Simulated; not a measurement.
Reactions of CH$_{9}$N$_{3}$Si, SMILES `C[Si](N)(N)N`.

Gas-phase electronic energies from the program, PBE0-D4/def2-TZVP geometries. CBS: MP2 limit from def2 TZ/QZ plus the TZ coupled-cluster correction, frozen cores. This one scheme is used for every species. Functionals use def2-TZVPP. For Ga, Ge outer-core shells are correlated without core-valence functions, which leaves a few kJ/mol of doubt a bond. Scalar relativity is left out up to krypton. Each species was taken in one conformer, which may not be the lowest. Close contacts that the SMILES don't draw, and that count in the energies: O···B 1.66 Å in `BC(C)(C)O`.

```json
{"reaction": "`C[Si](N)(N)N` + `CBS[SiH3]` → `N[SiH](N)N` + `CCBS[SiH3]`", "PBE0-D4 (kcal/mol)": "13.6", "HF/CBS(def2) (kcal/mol)": "11.5"}
{"reaction": "`C[Si](N)(N)N` + `CB(N)N` → `C[Si](C)(N)N` + `NB(N)N`", "PBE0-D4 (kcal/mol)": "-0.3", "HF/CBS(def2) (kcal/mol)": "-0.7"}
{"reaction": "`C[Si](N)(N)N` + `C[SiH2][GeH3]` → `C[SiH](N)N` + `NC[SiH2][GeH3]`", "PBE0-D4 (kcal/mol)": "38.4", "HF/CBS(def2) (kcal/mol)": "39.5"}
{"reaction": "`C[Si](N)(N)N` + `[OH][Al]([SH])[SH]` → `C[Si](N)(N)S` + `[NH2][Al]([OH])[SH]`", "PBE0-D4 (kcal/mol)": "4.2", "HF/CBS(def2) (kcal/mol)": "5.4"}
{"reaction": "`C[Si](N)(N)N` + `CSC(O)=S` → `COC(=S)SC` + `N[SiH](N)N`", "PBE0-D4 (kcal/mol)": "21.6", "HF/CBS(def2) (kcal/mol)": "19.5"}
{"reaction": "`C[Si](N)(N)N` + `BC(C)(C)O` → `N[Si](N)(N)O` + `BC(C)(C)C`", "PBE0-D4 (kcal/mol)": "-27.5", "HF/CBS(def2) (kcal/mol)": "-38.6"}
{"reaction": "`C[Si](N)(N)N` + `[OH][Ga]([F])[SH]` → `C[O][Ga]([F])[SH]` + `N[SiH](N)N`", "PBE0-D4 (kcal/mol)": "25.4", "HF/CBS(def2) (kcal/mol)": "21.3"}
{"reaction": "`C[Si](N)(N)N` + `C[Si](F)(Cl)C#N` → `N[Si](N)(N)F` + `C[Si](C)(Cl)C#N`", "PBE0-D4 (kcal/mol)": "-7.9", "HF/CBS(def2) (kcal/mol)": "-8.9"}
{"reaction": "`C[Si](N)(N)N` + `N[SiH3]` → `C[Si](N)(N)[SiH3]` + `NN`", "PBE0-D4 (kcal/mol)": "65.5", "HF/CBS(def2) (kcal/mol)": "75.8"}
{"reaction": "`C[Si](N)(N)N` + `C[Si](N)(O)[SiH3]` → `N[Si](N)(N)N` + `C[Si](C)(O)[SiH3]`", "PBE0-D4 (kcal/mol)": "0.1", "HF/CBS(def2) (kcal/mol)": "-0.1"}
```

Question: Give the CCSD(T)/CBS values in the same order. (An estimate is asked.)

Answer: Computed: 13.3, 0.2, 39.7, 4.3, 21.5, -31.3, 25.7, -7.4, 71.9, 0.2 kcal/mol.

Largest T1 diagnostic: 0.016, for `CSC(O)=S`.

Wall-clock times of runs on species here (6 to 16 atoms): PBE0-D4/def2-TZVPP single point (29 runs), 0.6 to 6 s each on 2 to 4 threads, plus one NVIDIA H100 GPU for 4 of the runs; PBE0-D4/def2-TZVP relaxation (29 runs), 4 to 85 s each on 2 to 4 threads, plus one NVIDIA H100 GPU for 6 of the runs; CCSD(T)/def2-TZVPP single point (29 runs), 2.1 s to 18 min each on 2 to 4 threads, plus one NVIDIA H100 GPU for 9 of the runs; PBE0-D4/def2-TZVP vibrational analysis (21 runs), 9 s to 4.4 min each on 2 to 4 threads, plus one NVIDIA H100 GPU for 2 of the runs. They ran on various AMD EPYC, Arm Neoverse and Intel Xeon processors (where recorded). Some hosts and some GPUs were shared, so the times are rough. The program was a development build.
